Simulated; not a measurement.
Gas-phase electronic energies from the program, PBE0-D4/def2-TZVP geometries. CCSD(T)/CBS adds triple-zeta CCSD(T) − MP2 to the extrapolated MP2 energy (def2 sets, frozen cores). This one scheme is used for every species. Functionals use def2-TZVPP. B3LYP here is the variant with VWN-RPA as its local correlation; programs differ in this. One conformer a species, not always the lowest.

`FBB(F)F` + `C[CH2][AlH2]` → `C[CH]([AlH2])BF` + `FBF`  (formal exchange of groups at a B–B bond)

| level | ΔE (kJ/mol) | difference from CCSD(T)/CBS |
| --- | --- | --- |
| PBE-D4 | -73.8 | 2.7 |
| B3LYP-D4 | -72.9 | 3.6 |
| B3LYP | -67.8 | 8.7 |
| HF/def2-TZVPP | -64.8 | 11.7 |
| SCS-MP2/def2-TZVPP | -77.3 | -0.8 |
| CCSD(T)/def2-TZVPP | -76.0 | 0.5 |
| HF/def2-QZVPP | -64.9 | 11.6 |
| SCS-MP2/def2-QZVPP | -77.5 | -1.0 |
| HF/CBS(def2) | -64.9 | 11.6 |
| MP2/CBS(def2) | -84.1 | -7.6 |
| CCSD(T)/CBS | -76.5 | 0 |

Largest T1 diagnostic among the species: 0.014.

In def2-TZVPP, CCSD(T) changes the Hartree–Fock value by −11.3 kJ/mol (the triples alone add −2.5 kJ/mol) and MP2 changes it by −18.9 kJ/mol. The D4 term adds −5.1 kJ/mol with B3LYP and −2.8 kJ/mol with PBE0; it sums over pairs of atoms, weighted by their polarisabilities, and B3LYP, whose exchange is more repulsive, gets the larger term.

CCSD(T)/CBS has its own doubt, a few kJ/mol and more with outer-core shells, so smaller differences from it don't rank the levels.

Wall times of runs on species here (4 to 12 atoms): PBE0-D4/def2-TZVPP single point (4 runs), 0.6 to 2.3 s each on 2 to 4 threads; PBE0-D4/def2-TZVP vibrational analysis (3 runs), 14 to 63 s each on 2 threads. They ran on AMD EPYC 7R13 or Arm Neoverse V1 (where recorded). Some hosts were shared with other jobs. The program was a development build.
